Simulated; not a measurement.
A set of 12 reactions (ligand exchange), with CCSD(T)/CBS values in kJ/mol:

```csv
reaction,ΔE
`N[Si@H](F)O[Si@@H](N)O` + `[NH2][GeH2][NH2]` → `[NH2][GeH2][NH][SiH](N)F` + `N[SiH](O)O`,45.9
`[Cl][AlH][GeH3]` + `OC#C[SiH3]` → `[SiH3]C#C[O][GeH3]` + `[AlH2][Cl]`,-10.5
`OBN[SiH3]` + CH₃NH₂ → `CNBO` + `N[SiH3]`,-3.1
`[CH3][Ti]([OH])([OH])[OH]` + HI → `[OH][Ti]([OH])([OH])[I]` + CH₄,-180.9
`C=[CH][GeH2][SiH3]` + `N=C(O)F` → `O/C(F)=N/[SiH3]` + `C=[CH][GeH3]`,-30.9
`Cl[SiH2][S][GeH3]` + `N[SiH3]` → `[SiH3]N[SiH2]Cl` + `[SH][GeH3]`,-7.3
`NBOCF` + `N=CO` → `NB/N=C/O` + `OCF`,45.3
`F[CH2][GaH][SH]` + H₂S → `[SH][GaH][SH]` + `CF`,-118.0
`CO[SiH2]CF` + H₂S → `CO[SiH2]S` + `CF`,-79.9
`[SiH3]N[AsH2]` + NH₃ → `N[AsH2]` + `N[SiH3]`,15.1
`N[SiH2]I` + CH₃NH₂ → `CN[SiH2]N` + HI,36.8
`N=C([SiH3])S` + `N[SiH](O)S` → `N[SiH](O)S[SiH3]` + `N=CS`,-71.6
```

Calculated with an electronic-structure code (gas phase, PBE0-D4/def2-TZVP geometries, no zero-point term in ΔE). CCSD(T)/CBS is the MP2 limit (def2-TZVPP, def2-QZVPP) plus CCSD(T) − MP2 in def2-TZVPP, frozen cores. This one scheme is used for every species. Double bonds are as drawn, so ΔE can hold a change between cis and trans. Functionals use def2-TZVPP. def2 core potentials past Kr. For As, Ga, Ge, I, Ti outer-core shells are correlated without core-valence functions, which leaves a few kJ/mol of doubt a bond. Scalar relativity is left out up to krypton. Each species was taken in one conformer, which may not be the lowest.

Problem. Give the mean, mean absolute and largest difference (level minus CCSD(T)/CBS, kJ/mol) for: PBE-D4, PBE0-D4, ωB97X-V, ωB97M-V, PBE, r2SCAN, HF/def2-TZVPP, SCS-MP2/def2-TZVPP, CCSD/def2-TZVPP, HF/def2-QZVPP, MP2/def2-QZVPP, HF/CBS(def2), MP2/CBS(def2), CCSD/CBS(def2). (An estimate is asked.)

Solution. The program gave:
```tsv
level	mean	mean absolute	largest
PBE-D4	1.2	6.1	12.8
PBE0-D4	0.1	4.7	10.6
ωB97X-V	-1.0	2.5	-5.3
ωB97M-V	-0.8	2.6	4.0
PBE	1.3	6.4	14.3
r2SCAN	-1.6	3.0	-13.9
HF/def2-TZVPP	-5.3	9.2	-21.4
SCS-MP2/def2-TZVPP	-4.0	4.3	-16.4
CCSD/def2-TZVPP	-0.7	3.2	-8.4
HF/def2-QZVPP	-5.4	9.7	-23.1
MP2/def2-QZVPP	-3.8	5.0	-16.7
HF/CBS(def2)	-5.4	9.8	-23.3
MP2/CBS(def2)	-3.2	5.3	-16.0
CCSD/CBS(def2)	0.7	1.8	9.7
```

The largest T1 diagnostic in the set is 0.023, for `[CH3][Ti]([OH])([OH])[OH]` (customary mark 0.02).

CCSD(T)/CBS is a level of theory with its own doubt, and the functionals carry their triple-zeta basis error, so these figures describe this set and don't rank the functionals.

Wall times of runs on species here (2 to 14 atoms): PBE-D4/def2-TZVPP single point (42 runs), 0.2 to 13 s each on 2 to 4 threads, plus one NVIDIA H100 GPU for 3 of the runs; B97M-V/def2-TZVPP single point (34 runs), 0.55 to 13 s each on 2 to 4 threads, plus one NVIDIA H100 GPU for one of the runs; MP2/def2-QZVPP single point (29 runs), 4.3 to 30 s each on 2 to 4 threads, plus one NVIDIA H100 GPU for 2 of the runs; PBE0-D4/def2-TZVP vibrational analysis (34 runs), 1.7 s to 2.8 min each on 2 to 4 threads, plus one NVIDIA H100 GPU for 2 of the runs. They ran on various AMD EPYC, Arm Neoverse and Intel Xeon processors (where recorded). Some hosts and some GPUs were shared, so the times are rough. The program was a development build.
